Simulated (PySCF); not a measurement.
## Spinor energies of Cf⁷⁹⁺ (californium, charge +79)

Start: [Ar] 3d1; 3d5/2 filled at m_j = +5/2. Calculated with PySCF 2.14 in an uncontracted even-tempered set (15 s from 32 bohr⁻², ratio 2.8; 13 p from 42 bohr⁻², ratio 2.8; 8 d from 42 bohr⁻², ratio 2.8; 3 f from 130 bohr⁻², ratio 3): generalised Hartree-Fock with the X2C-1e Hamiltonian and a Gaussian nucleus; one run each with spin-orbit coupling (SO) screened by Boettger's factors, then bare. This is a chosen level, not necessarily the ground level.

```tsv
spinor shell	electrons	ε, screened SO (eV)	ε, bare SO (eV)	weight of nominal j (bare SO)	rms radius, bare SO (bohr)
1s1/2	2	-142812.7	-142807.6	1.000	0.0138
2s1/2	2	-33049.2	-33048.0	1.000	0.0556
2p1/2	2	-32203.4	-32320.2	1.000	0.0461
3s1/2	2	-12873.6	-12873.2	1.000	0.138
3p1/2	2	-12528.5	-12558.6	1.000	0.129
3p3/2	4	-11115.1	-11108.1	1.000	0.148
3d5/2	1	-10465.3	-10452.9	1.000	0.129
```

(1) Where does 2p3/2 lie, and what is the 2p spin-orbit splitting (bare SO)?

| quantity | screened SO | bare SO |
| --- | --- | --- |
| E (hartree) | -25210.92792 | -25216.75965 |
| M_J | 5/2 | 5/2 |
| ⟨J²⟩ | 8.750 | 8.750 |
| ⟨L²⟩ | 6.216 | 6.227 |
| ⟨S²⟩ | 0.966 | 0.977 |

Each row is a mean over spinors that exchange with the open shell spreads, by up to 37.617 eV (3p3/2).

Breit and QED terms are absent; they matter most for the inner s and p1/2 levels.

Densities and radii are taken from the X2C orbitals without a picture-change correction, which distorts them close to the nucleus.

Answers

(1) At -26846.7 eV, 5473.5 eV above 2p1/2.
